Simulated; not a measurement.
Someone proposes this structure and relaxes it. [SeH3]+, start shape: trigonal planar.

```xyz
4

Se     0.0000     0.0000     0.0000
H      1.5150     0.0000     0.0000
H     -0.7575     1.3120     0.0000
H     -0.7575    -1.3120     0.0000
```
Charge +1, spin multiplicity 1.

Describe the outcome of relaxing it with Hartree-Fock/def2-TZVP, restricted as run.

After 3 energy evaluations the energy has fallen by 4.21 kcal/mol and the intended bonds are there, in a shape that is trigonal planar. The end point (D3h): first-order saddle, 1186i cm⁻¹. The lowest imaginary mode moves mainly H2, H3, H4. The symmetry of the start probably held the run here.
Followed downhill from there, the structure relaxes by a further 37.9 kcal/mol and now the bonds are those of the previous point, in a shape that is pyramidal, angles summing to 285° (now against before: sorted bond angles differing by up to 25°). The end point (C3v): minimum.

Final distances Se1–H2 1.463 Å, Se1–H3 1.463 Å, Se1–H4 1.463 Å; angles at Se1 95, 95, 95°.

Bonds are judged by distance (1.2 times the sum of covalent radii, 1.32 for bridging hydrogen, 1.5 where pieces are held stiffly; atoms across a flat four-ring of two O, N, S or halogen bridges, and doubly bridged s-block atoms, are not joined).
